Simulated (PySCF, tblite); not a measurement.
System: H2N (cation, charge +1), singlet (an excited state: the ground state is a triplet): map of symmetric stretch and bend. Scanned: N-H bond length and H-N-H angle.

Computed with: GFN2-xTB, 300 K electronic temperature (tblite); RHF/cc-pVTZ (PySCF); wB97X-V/cc-pVTZ (PySCF); PBE0/cc-pVTZ (PySCF); MP2 on RHF/cc-pVTZ, 1 core orbital frozen (PySCF); CCSD on RHF/cc-pVTZ, 1 core orbital frozen (PySCF); CCSD(T) on RHF/cc-pVTZ, 1 core orbital frozen (PySCF).

Energies in kcal/mol at chosen points (x: N-H bond length (Å); y: H-N-H angle (°)), relative to x = 1.05, y = 110:

| method | (1, 110) | (1.37, 140) | (1.37, 120) | (1.05, 70) | (0.94, 80) | (1, 140) | (1.31, 110) |
|---|---|---|---|---|---|---|---|
| GFN2-xTB | 2.1 | 31.6 | 32.9 | 28.1 | 34.7 | -5.6 | 25.7 |
| RHF | 0.7 | 70.7 | 61.3 | 26.3 | 27.9 | 10.3 | 44.0 |
| wB97X-V | 2.6 | 59.8 | 49.4 | 23.0 | 29.8 | 12.3 | 33.8 |
| PBE0 | 2.5 | 59.3 | 48.9 | 22.6 | 29.4 | 12.3 | 33.4 |
| MP2 | 1.9 | 63.1 | 52.4 | 22.8 | 28.3 | 12.2 | 36.3 |
| CCSD | 2.1 | 61.5 | 50.8 | 23.0 | 28.7 | 11.9 | 35.1 |
| CCSD(T) | 2.2 | 59.8 | 49.6 | 22.9 | 29.0 | 11.2 | 34.2 |
